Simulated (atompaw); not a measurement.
# Building the PAW (atompaw) potential for Cm (LDA (PW92), scalar-relativistic).

Cm (Z = 96), PAW, made with atompaw 4.2.0.5 (LDA (PW92), scalar-relativistic). Core [Xe] 4f14 5d10, reference 5f7 6s2 6p6 6d1 7s0 7p0 (charge +2). Waves: 6s (bound): rc 2.20 bohr; 7s (bound, empty): rc 2.30 bohr; 6p (bound): rc 2.85 bohr; 7p (bound, empty): rc 3.00 bohr; 6d (bound): rc 2.10 bohr; 6d channel at 2.5 Ry: rc 3.00 bohr; 5f (bound): rc 1.30 bohr; 5f channel at -1 Ry: rc 1.30 bohr. Local part: troulliermartins scheme with l = 4 at -0.5 Ry, radius 2.75 bohr. Core correction: smooth core density matched at 1.65 bohr. Augmentation charge: sinc compensation charge, radius 2.50 bohr; PAW radius 3.00 bohr; waves and projectors: custom rrkj vanderbiltortho.

All-electron outer shells of the reference configuration (LDA (PW92), scalar-relativistic, ld1.x):

```json
{"shell": "5p", "level (eV)": "-261.42", "outermost node (bohr)": "0.38", "outermost maximum (bohr)": "0.65"}
{"shell": "5d", "level (eV)": "-135.03", "outermost node (bohr)": "0.40", "outermost maximum (bohr)": "0.73"}
{"shell": "6s", "level (eV)": "-70.31", "outermost node (bohr)": "0.72", "outermost maximum (bohr)": "1.23"}
{"shell": "6p", "level (eV)": "-40.06", "outermost node (bohr)": "0.82", "outermost maximum (bohr)": "1.49"}
{"shell": "5f", "level (eV)": "-20.90", "outermost node (bohr)": "0.40", "outermost maximum (bohr)": "0.91"}
{"shell": "7s", "level (eV)": "-16.15", "outermost node (bohr)": "1.59", "outermost maximum (bohr)": "2.96"}
{"shell": "6d", "level (eV)": "-14.79", "outermost node (bohr)": "0.98", "outermost maximum (bohr)": "2.14"}
{"shell": "7p", "level (eV)": "-10.55", "outermost node (bohr)": "1.99", "outermost maximum (bohr)": "3.85"}
```

(1) Estimate the cutoffs (Ry, on a coarse ladder) from which the occupation-weighted sum of valence levels, in a spherical-Bessel basis at the reference potential, stays within 10 and 1 mRy of its value at 400 Ry.

(2) Does the potential have ghost states?

(3) Is the overlap operator S = 1 + Σ q|β⟩⟨β| positive definite (Bessel basis up to 400 Ry)?

(4) Which valence shell sets the plane-wave cutoff?

## Answers

(1) 110 Ry and 180 Ry.

(2) No extra level below or beside the all-electron valence levels (s, p, d, f tested).

(3) Yes: its lowest eigenvalue is 0.05 (s channel).

(4) 5f: its level needs 110 Ry to come within 1 mRy, against 21 Ry for 6d.

The atompaw run behind this took 9.3 s on one thread (processor not recorded).
